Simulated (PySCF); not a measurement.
PySCF job for HN2, SMILES [NH][N] (connectivity only; charge and spin as stated), neutral, multiplicity 2, ωB97X/def2-TZVPD. Coordinates come from a PBE-D3(BJ)/def2-TZVPD optimisation.

```python
import numpy as np
from pyscf import gto, scf, dft, lo
from pyscf.data import radii
from pyscf.prop.polarizability import uks as pol

mol = gto.M(
    atom='''
    N    -0.15485207   -0.49423945    0.00000000
    N     0.05701838    0.66103116    0.00000000
    H     0.68483577   -1.16754196    0.00000000
    ''',
    basis='def2-TZVPD',
    charge=0,
    spin=1,
    max_memory=1600,
    verbose=4,
)
mf = dft.UKS(mol, xc='wb97x').density_fit(auxbasis='def2-universal-jkfit')
mf.grids.level = 3
mf.conv_tol = 1e-10
mf.max_cycle = 100
mf.kernel()
fine, coarse = mf.grids, dft.Grids(mol).set(level=1).build(with_non0tab=True)
for _ in range(3):  # follow internal instabilities
    mf.grids = coarse
    mo, _, stable, _ = mf.stability(return_status=True, nroots=4)
    mf.grids = fine
    if stable:
        break
    mf.kernel(mf.make_rdm1(mo, mf.mo_occ))
mf.analyze()

# [left out here: the lines that compute and print the populations, bond orders, multipoles, ESP charges and polarizability]
```

Log of the run:

```
PySCF version 2.14.0

[INPUT] verbose = 4
[INPUT] num. atoms = 3
[INPUT] num. electrons = 15
[INPUT] charge = 0
[INPUT] spin (= nelec alpha-beta = 2S) = 1
[INPUT] symmetry False subgroup None
[INPUT] Mole.unit = angstrom
[INPUT] Symbol           X                Y                Z      unit          X                Y                Z       unit  Magmom
[INPUT]  1 N     -0.154852070000  -0.494239450000   0.000000000000 AA   -0.292628002122  -0.933977200456   0.000000000000 Bohr   0.0
[INPUT]  2 N      0.057018380000   0.661031160000   0.000000000000 AA    0.107749122266   1.249167852204   0.000000000000 Bohr   0.0
[INPUT]  3 H      0.684835770000  -1.167541960000   0.000000000000 AA    1.294152045606  -2.206334543338   0.000000000000 Bohr   0.0

nuclear repulsion = 27.4341273952718
number of shells = 31
number of NR pGTOs = 115
number of NR cGTOs = 83
basis = def2-TZVPD
ecp = {}


[settings echo left out]
init E= -110.081969162403
  alpha nocc = 8  HOMO = -0.118480643445828  LUMO = -0.0446703665637997
  beta  nocc = 7  HOMO = -0.412659222712829  LUMO = -0.118480643445828

WARN: HOMO -0.118480643445828 >= LUMO -0.118480643445828

cycle= 1 E= -110.027250104697  delta_E= 0.0547  |g|= 0.178  |ddm|= 1.05
  alpha nocc = 8  HOMO = -0.321791032901309  LUMO = 0.0413432278451751
  beta  nocc = 7  HOMO = -0.509709758831939  LUMO = 0.00186355937722738
  HOMO = -0.321791032901  LUMO = 0.00186355937723  gap/eV = 8.80709
cycle= 2 E= -110.034484348885  delta_E= -0.00723  |g|= 0.168  |ddm|= 0.222
  alpha nocc = 8  HOMO = -0.322086038526457  LUMO = 0.0500324919300041
  beta  nocc = 7  HOMO = -0.505985655627043  LUMO = 0.00890271497051032
  HOMO = -0.322086038526  LUMO = 0.00890271497051  gap/eV = 9.00666
cycle= 3 E= -110.043892510063  delta_E= -0.00941  |g|= 0.0503  |ddm|= 0.0986
  alpha nocc = 8  HOMO = -0.317771368441306  LUMO = 0.0569134544389271
  beta  nocc = 7  HOMO = -0.501110306785384  LUMO = 0.0189087303071886
  HOMO = -0.317771368441  LUMO = 0.0189087303072  gap/eV = 9.16153
cycle= 4 E= -110.045004448467  delta_E= -0.00111  |g|= 0.0124  |ddm|= 0.0321
  alpha nocc = 8  HOMO = -0.321600139189314  LUMO = 0.0551635823062853
  beta  nocc = 7  HOMO = -0.503097336813343  LUMO = 0.019113046497381
  HOMO = -0.321600139189  LUMO = 0.0191130464974  gap/eV = 9.27128
cycle= 5 E= -110.045179662212  delta_E= -0.000175  |g|= 0.00482  |ddm|= 0.0223
  alpha nocc = 8  HOMO = -0.321057160328301  LUMO = 0.0564836594933027
  beta  nocc = 7  HOMO = -0.501537822614235  LUMO = 0.020780478602866
  HOMO = -0.321057160328  LUMO = 0.0207804786029  gap/eV = 9.30188
cycle= 6 E= -110.045230272731  delta_E= -5.06e-05  |g|= 0.00274  |ddm|= 0.0115
  alpha nocc = 8  HOMO = -0.32172791090894  LUMO = 0.0561664532866644
  beta  nocc = 7  HOMO = -0.501996289118489  LUMO = 0.0208177727400027
  HOMO = -0.321727910909  LUMO = 0.02081777274  gap/eV = 9.32114
cycle= 7 E= -110.045254849015  delta_E= -2.46e-05  |g|= 0.00132  |ddm|= 0.00957
  alpha nocc = 8  HOMO = -0.321677218229141  LUMO = 0.0562980921628053
  beta  nocc = 7  HOMO = -0.501950240362579  LUMO = 0.0210025308442852
  HOMO = -0.321677218229  LUMO = 0.0210025308443  gap/eV = 9.32479
cycle= 8 E= -110.045262110698  delta_E= -7.26e-06  |g|= 0.000587  |ddm|= 0.00524
  alpha nocc = 8  HOMO = -0.321651455818412  LUMO = 0.0563537065902082
  beta  nocc = 7  HOMO = -0.501984819735875  LUMO = 0.0210226595164826
  HOMO = -0.321651455818  LUMO = 0.0210226595165  gap/eV = 9.32464
cycle= 9 E= -110.045263591517  delta_E= -1.48e-06  |g|= 0.000265  |ddm|= 0.00193
  alpha nocc = 8  HOMO = -0.321656095931431  LUMO = 0.0563782736872156
  beta  nocc = 7  HOMO = -0.501985404145613  LUMO = 0.0210231697713823
  HOMO = -0.321656095931  LUMO = 0.0210231697714  gap/eV = 9.32478
cycle= 10 E= -110.045263899358  delta_E= -3.08e-07  |g|= 8.71e-05  |ddm|= 0.000944
  alpha nocc = 8  HOMO = -0.321660622008586  LUMO = 0.0563877418094734
  beta  nocc = 7  HOMO = -0.501982048486003  LUMO = 0.0210255112120592
  HOMO = -0.321660622009  LUMO = 0.0210255112121  gap/eV = 9.32496
cycle= 11 E= -110.045263928061  delta_E= -2.87e-08  |g|= 1.71e-05  |ddm|= 0.000314
  alpha nocc = 8  HOMO = -0.321660963004554  LUMO = 0.0563892979609477
  beta  nocc = 7  HOMO = -0.501980705971684  LUMO = 0.021025199909559
  HOMO = -0.321660963005  LUMO = 0.0210251999096  gap/eV = 9.32497
cycle= 12 E= -110.045263928714  delta_E= -6.53e-10  |g|= 4.61e-06  |ddm|= 6.23e-05
  alpha nocc = 8  HOMO = -0.321661078545958  LUMO = 0.056389031792655
  beta  nocc = 7  HOMO = -0.501981360325919  LUMO = 0.0210249961178945
  HOMO = -0.321661078546  LUMO = 0.0210249961179  gap/eV = 9.32496
cycle= 13 E= -110.045263928744  delta_E= -3.06e-11  |g|= 3.32e-06  |ddm|= 1.99e-05
  alpha nocc = 8  HOMO = -0.321660947098707  LUMO = 0.0563892722211534
  beta  nocc = 7  HOMO = -0.501981014808397  LUMO = 0.0210250584525085
  HOMO = -0.321660947099  LUMO = 0.0210250584525  gap/eV = 9.32496
Extra cycle  E= -110.045263928746  delta_E= -1.39e-12  |g|= 4.31e-06  |ddm|= 5.75e-06
[...]
MO #80  energy= 6.1661914591864    | 6.18951992832875   occ= 0 | 0
MO #81  energy= 6.81777951580423   | 6.8353756148033    occ= 0 | 0
MO #82  energy= 31.8968135971399   | 31.9113747038916   occ= 0 | 0
MO #83  energy= 32.2666668932748   | 32.2743710602615   occ= 0 | 0

To work with the spin densities directly, `use mulliken_meta_spin()` only printing them here.

 ** Mulliken spin pop alpha/beta on meta-lowdin orthogonal AOs **
 ** Mulliken Spin Density (per AO)  **
spin_pop of  0 N 1s       -0.00000
spin_pop of  0 N 2s        0.05161
spin_pop of  0 N 3s        0.00364
spin_pop of  0 N 4s       -0.00003
spin_pop of  0 N 5s       -0.00005
spin_pop of  0 N 6s        0.00000
spin_pop of  0 N 2px       0.11309
spin_pop of  0 N 2py       0.00362
spin_pop of  0 N 2pz      -0.03945
spin_pop of  0 N 3px       0.00088
spin_pop of  0 N 3py       0.00073
spin_pop of  0 N 3pz      -0.00005
spin_pop of  0 N 4px       0.00001
spin_pop of  0 N 4py      -0.00003
spin_pop of  0 N 4pz       0.00000
spin_pop of  0 N 3dxy      0.00119
spin_pop of  0 N 3dyz     -0.00008
spin_pop of  0 N 3dz^2     0.00021
spin_pop of  0 N 3dxz     -0.00023
spin_pop of  0 N 3dx2-y2   -0.00014
spin_pop of  0 N 4dxy      0.00066
spin_pop of  0 N 4dyz      0.00000
spin_pop of  0 N 4dz^2     0.00002
spin_pop of  0 N 4dxz     -0.00000
spin_pop of  0 N 4dx2-y2    0.00003
spin_pop of  0 N 5dxy      0.00186
spin_pop of  0 N 5dyz      0.00002
spin_pop of  0 N 5dz^2     0.00003
spin_pop of  0 N 5dxz     -0.00000
spin_pop of  0 N 5dx2-y2    0.00004
spin_pop of  0 N 4f-3      0.00003
spin_pop of  0 N 4f-2      0.00000
spin_pop of  0 N 4f-1      0.00004
spin_pop of  0 N 4f+0      0.00002
spin_pop of  0 N 4f+1      0.00002
spin_pop of  0 N 4f+2     -0.00000
spin_pop of  0 N 4f+3      0.00002
spin_pop of  1 N 1s       -0.00001
spin_pop of  1 N 2s        0.01391
spin_pop of  1 N 3s       -0.00033
spin_pop of  1 N 4s        0.00018
spin_pop of  1 N 5s        0.00011
spin_pop of  1 N 6s        0.00001
spin_pop of  1 N 2px       0.66237
spin_pop of  1 N 2py       0.01095
spin_pop of  1 N 2pz       0.03982
spin_pop of  1 N 3px       0.00229
spin_pop of  1 N 3py       0.00055
spin_pop of  1 N 3pz       0.00007
spin_pop of  1 N 4px       0.00002
spin_pop of  1 N 4py       0.00007
spin_pop of  1 N 4pz      -0.00001
spin_pop of  1 N 3dxy     -0.00053
spin_pop of  1 N 3dyz     -0.00001
spin_pop of  1 N 3dz^2    -0.00007
spin_pop of  1 N 3dxz      0.00000
spin_pop of  1 N 3dx2-y2    0.00016
spin_pop of  1 N 4dxy      0.00037
spin_pop of  1 N 4dyz     -0.00000
spin_pop of  1 N 4dz^2     0.00001
spin_pop of  1 N 4dxz      0.00000
spin_pop of  1 N 4dx2-y2    0.00010
spin_pop of  1 N 5dxy      0.00152
spin_pop of  1 N 5dyz      0.00000
spin_pop of  1 N 5dz^2     0.00000
spin_pop of  1 N 5dxz     -0.00000
spin_pop of  1 N 5dx2-y2    0.00002
spin_pop of  1 N 4f-3     -0.00008
spin_pop of  1 N 4f-2     -0.00000
spin_pop of  1 N 4f-1      0.00003
spin_pop of  1 N 4f+0      0.00002
spin_pop of  1 N 4f+1      0.00002
spin_pop of  1 N 4f+2     -0.00005
spin_pop of  1 N 4f+3      0.00000
spin_pop of  2 H 1s        0.12717
spin_pop of  2 H 2s        0.00152
spin_pop of  2 H 3s        0.00024
spin_pop of  2 H 2px      -0.00001
spin_pop of  2 H 2py      -0.00012
spin_pop of  2 H 2pz      -0.00007
spin_pop of  2 H 3px       0.00149
spin_pop of  2 H 3py       0.00059
spin_pop of  2 H 3pz       0.00000
 ** Mulliken Spin Density (per atom)  **
spin density of  0 N =      0.13768
spin density of  1 N =      0.73151
spin density of  2 H =      0.13081
 ** Mulliken pop alpha/beta on meta-lowdin orthogonal AOs **
 ** Mulliken pop       alpha | beta **
pop of  0 N 1s        0.99996 | 0.99997
pop of  0 N 2s        0.73448 | 0.68287
pop of  0 N 3s        0.00850 | 0.00486
pop of  0 N 4s        0.00051 | 0.00054
pop of  0 N 5s        0.00007 | 0.00012
pop of  0 N 6s        0.00001 | 0.00001
pop of  0 N 2px       0.75346 | 0.64037
pop of  0 N 2py       0.58164 | 0.57802
pop of  0 N 2pz       0.53515 | 0.57460
pop of  0 N 3px       0.00151 | 0.00063
pop of  0 N 3py       0.00521 | 0.00448
pop of  0 N 3pz       0.00001 | 0.00006
pop of  0 N 4px       0.00032 | 0.00030
pop of  0 N 4py       0.00015 | 0.00018
pop of  0 N 4pz       0.00000 | 0.00000
pop of  0 N 3dxy      0.00339 | 0.00220
pop of  0 N 3dyz      0.00124 | 0.00132
pop of  0 N 3dz^2     0.00193 | 0.00173
pop of  0 N 3dxz      0.00063 | 0.00086
pop of  0 N 3dx2-y2    0.00266 | 0.00280
pop of  0 N 4dxy      0.00068 | 0.00003
pop of  0 N 4dyz      0.00002 | 0.00002
pop of  0 N 4dz^2     0.00015 | 0.00013
pop of  0 N 4dxz      0.00006 | 0.00007
pop of  0 N 4dx2-y2    0.00008 | 0.00006
pop of  0 N 5dxy      0.00196 | 0.00010
pop of  0 N 5dyz      0.00011 | 0.00009
pop of  0 N 5dz^2     0.00008 | 0.00005
pop of  0 N 5dxz      0.00000 | 0.00000
pop of  0 N 5dx2-y2    0.00007 | 0.00003
pop of  0 N 4f-3      0.00045 | 0.00042
pop of  0 N 4f-2      0.00000 | 0.00000
pop of  0 N 4f-1      0.00025 | 0.00021
pop of  0 N 4f+0      0.00010 | 0.00008
pop of  0 N 4f+1      0.00012 | 0.00010
pop of  0 N 4f+2      0.00007 | 0.00007
pop of  0 N 4f+3      0.00029 | 0.00027
pop of  1 N 1s        0.99996 | 0.99997
pop of  1 N 2s        0.83444 | 0.82053
pop of  1 N 3s        0.00803 | 0.00836
pop of  1 N 4s        0.00034 | 0.00016
pop of  1 N 5s        0.00028 | 0.00017
pop of  1 N 6s        0.00007 | 0.00005
pop of  1 N 2px       0.93988 | 0.27751
pop of  1 N 2py       0.64860 | 0.63764
pop of  1 N 2pz       0.45990 | 0.42007
pop of  1 N 3px       0.00297 | 0.00069
pop of  1 N 3py       0.00214 | 0.00159
pop of  1 N 3pz       0.00007 | 0.00000
pop of  1 N 4px       0.00007 | 0.00006
pop of  1 N 4py       0.00053 | 0.00046
pop of  1 N 4pz       0.00001 | 0.00001
pop of  1 N 3dxy      0.00133 | 0.00187
pop of  1 N 3dyz      0.00233 | 0.00234
pop of  1 N 3dz^2     0.00126 | 0.00132
pop of  1 N 3dxz      0.00002 | 0.00002
pop of  1 N 3dx2-y2    0.00364 | 0.00348
pop of  1 N 4dxy      0.00043 | 0.00006
pop of  1 N 4dyz      0.00001 | 0.00001
pop of  1 N 4dz^2     0.00011 | 0.00011
pop of  1 N 4dxz      0.00001 | 0.00001
pop of  1 N 4dx2-y2    0.00026 | 0.00016
pop of  1 N 5dxy      0.00155 | 0.00003
pop of  1 N 5dyz      0.00001 | 0.00000
pop of  1 N 5dz^2     0.00005 | 0.00005
pop of  1 N 5dxz      0.00001 | 0.00001
pop of  1 N 5dx2-y2    0.00012 | 0.00010
pop of  1 N 4f-3      0.00022 | 0.00031
pop of  1 N 4f-2      0.00000 | 0.00000
pop of  1 N 4f-1      0.00018 | 0.00015
pop of  1 N 4f+0      0.00004 | 0.00002
pop of  1 N 4f+1      0.00002 | 0.00000
pop of  1 N 4f+2      0.00004 | 0.00009
pop of  1 N 4f+3      0.00015 | 0.00015
pop of  2 H 1s        0.44373 | 0.31656
pop of  2 H 2s        0.00495 | 0.00343
pop of  2 H 3s        0.00186 | 0.00162
pop of  2 H 2px       0.00087 | 0.00089
pop of  2 H 2py       0.00099 | 0.00111
pop of  2 H 2pz       0.00016 | 0.00023
pop of  2 H 3px       0.00156 | 0.00007
pop of  2 H 3py       0.00146 | 0.00087
pop of  2 H 3pz       0.00000 | 0.00000
In total             8.00000 | 7.00000
 [note: PySCF takes these on meta-Lowdin orbitals]
 ** Mulliken atomic charges   ( Nelec_alpha | Nelec_beta ) **
charge of  0N =     -0.13299  (     3.63533      3.49766 )
charge of  1N =     -0.08667  (     3.90909      3.17758 )
charge of  2H =      0.21966  (     0.45558      0.32477 )
Dipole moment(X, Y, Z, Debye):  1.13901, -1.60364,  0.00000
Mulliken charges [-0.0659 -0.1763  0.2423] spin [0.1694 0.6742 0.1564]
lowdin charges [-0.0848  0.0028  0.082 ] spin [0.2741 0.6305 0.0954]
meta_lowdin charges [-0.133  -0.0867  0.2197] spin [0.1377 0.7315 0.1308]
bond order N1-N2: Mayer 1.989, Wiberg (Lowdin) 3.504
bond order N1-H3: Mayer 0.829, Wiberg (Lowdin) 1.009
bond order N2-H3: Mayer 0.091, Wiberg (Lowdin) 0.338
dipole / D [ 1.139  -1.6036  0.    ] traceless quadrupole (Buckingham) / D A [[-0.1648 -2.4232 -0.    ]
 [-2.4232  0.0218  0.    ]
 [-0.      0.      0.143 ]]
ESP charges [-0.1884 -0.1122  0.3006]
Isotropic polarizability 16.7474354018
Polarizability anisotropy 9.38452597007
 [note: in bohr^3, from the diagonal elements only; the tensor has xy = -1.368 in this frame, so the rotation-invariant anisotropy is larger]
```

Self-consistency was reached.
